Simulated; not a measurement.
`[CH3][AlH][GeH2][CH3]` + H–F → `[CH3][GeH2][F]` + `[CH3][AlH2]`  (cleavage of the Ge–Al bond)

Gas-phase electronic energies from the program, PBE0-D4/def2-TZVP geometries. CBS: MP2 limit from def2 TZ/QZ plus the TZ coupled-cluster correction, frozen cores. This one scheme is used for every species. Functionals use def2-TZVPP. B3LYP here is the variant with VWN-RPA as its local correlation; programs differ in this. For Ge outer-core shells are correlated without core-valence functions, which leaves a few kJ/mol of doubt a bond. Scalar relativity is left out up to krypton. One conformer a species, not always the lowest.

```
             level  ΔE (kJ/mol)  difference from CCSD(T)/CBS
            PBE-D4        -27.5                          6.4
         r2SCAN-D4        -42.0                         -8.1
           PBE0-D4        -28.7                          5.2
           ωB97X-V        -50.6                        -16.7
           ωB97M-V        -46.8                        -12.9
            B2PLYP        -49.5                        -15.6
            r2SCAN        -43.6                         -9.7
             B3LYP        -51.5                        -17.6
SCS-MP2/def2-TZVPP        -49.1                        -15.2
CCSD(T)/def2-TZVPP        -37.7                         -3.8
     HF/def2-QZVPP        -76.1                        -42.2
    MP2/def2-QZVPP        -37.9                         -4.0
SCS-MP2/def2-QZVPP        -48.6                        -14.7
      HF/CBS(def2)        -76.5                        -42.6
     MP2/CBS(def2)        -35.3                         -1.4
    CCSD/CBS(def2)        -37.3                         -3.4
       CCSD(T)/CBS        -33.9                            0
```

Largest T1 diagnostic among the species: 0.011.

In def2-TZVPP, CCSD(T) changes the Hartree–Fock value by +35.4 kJ/mol (the triples alone add +3.4 kJ/mol) and MP2 changes it by +34.1 kJ/mol. The D4 term adds +7.2 kJ/mol with B3LYP and +4.5 kJ/mol with PBE0; it sums over pairs of atoms, weighted by their polarisabilities, and B3LYP, whose exchange is more repulsive, gets the larger term.

CCSD(T)/CBS has its own doubt, a few kJ/mol and more with outer-core shells, so smaller differences from it don't rank the levels.

Wall times of runs on species here (2 to 13 atoms): PBE-D4/def2-TZVPP single point (4 runs), 0.2 to 3.2 s each on 2 to 4 threads; r2SCAN-D4/def2-TZVPP single point (4 runs), 0.5 to 6 s each on 2 to 4 threads; wB97X-V/def2-TZVPP single point (4 runs), 0.4 to 11 s each on 2 to 4 threads; PBE0-D4/def2-TZVP relaxation (4 runs), 0.76 to 29 s each on 2 to 4 threads; CCSD(T)/def2-TZVPP single point (4 runs), 0.25 s to 4.2 min each on 2 to 4 threads; CCSD(T)/def2-QZVPP single point (2 runs), 0.75 s to 6.2 min each on 2 threads. The processor was Arm Neoverse V1 (where recorded). Some hosts were shared, so the times are rough. The program was a development build.
